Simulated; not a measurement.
**Match the barriers**

Saddle point of CH5AlClNO, closed shell (CH₅AlClNO ([CH3][NH][Al]([OH])[Cl]) → CH₅N ([CH3][NH2]) + AlClO (still joined by a long Al–N bond); bonds formed: N2–H5; bonds broken: O4–H5; bonds weakened to dative contacts: Al1–N2), PBE0-D4/def2-TZVP structure:

```json
{"atom": "Al1", "x (Å)": "-1.0601", "y (Å)": "1.0954", "z (Å)": "0.7353"}
{"atom": "N2", "x (Å)": "0.3602", "y (Å)": "0.3242", "z (Å)": "-0.2966"}
{"atom": "C3", "x (Å)": "0.6967", "y (Å)": "-1.0973", "z (Å)": "-0.2735"}
{"atom": "O4", "x (Å)": "-1.8720", "y (Å)": "1.2309", "z (Å)": "-0.6845"}
{"atom": "H5", "x (Å)": "-0.6068", "y (Å)": "0.6454", "z (Å)": "-0.9614"}
{"atom": "Cl6", "x (Å)": "-1.0058", "y (Å)": "1.3415", "z (Å)": "2.7976"}
{"atom": "H7", "x (Å)": "1.1730", "y (Å)": "0.8909", "z (Å)": "-0.5068"}
{"atom": "H8", "x (Å)": "-0.2221", "y (Å)": "-1.6810", "z (Å)": "-0.1870"}
{"atom": "H9", "x (Å)": "1.3406", "y (Å)": "-1.3487", "z (Å)": "0.5728"}
{"atom": "H10", "x (Å)": "1.1963", "y (Å)": "-1.4013", "z (Å)": "-1.1960"}
```

Program: an electronic-structure code. Basis: def2-TZVPP, with def2-QZVPP for the basis limit. Cores are frozen in the correlated methods. B3LYP uses VWN-RPA correlation. Extrapolation: Hartree–Fock as exp(−7.88 √X), correlation as X^−2.97. Four methods, as single points on the PBE0-D4 structures, gave these electronic barriers from the start structure: 1.895, 2.210, 2.502, 2.952 eV.

Question: The methods were, in alphabetical order, B3LYP-D4, BHLYP-D4, HF, PBE-D4. Which gave which? (Judge from chemistry; the calculation decides.)

Answer: Computed: PBE-D4 1.895; B3LYP-D4 2.210; BHLYP-D4 2.502; HF 2.952 eV. For comparison, CCSD(T) at an estimated basis limit (MP2 extrapolated from triple and quadruple zeta, plus CCSD(T) − MP2 in triple zeta) gives 2.279 eV.

T1 diagnostic: at most 0.019.

Labels in which every atom is bracketed show which atoms are joined, not bond orders.

For scale, one of the runs: CCSD(T)/def2-TZVPP, 247 basis functions, launched by `dft run in.yaml --threads 4 --pin off --events-out ev --progress --plain --max-ram 9574MiB`. Time: 4.3 min of wall clock on 4 CPU threads of an AMD EPYC; the host was shared. Peak host memory: 5 GiB.
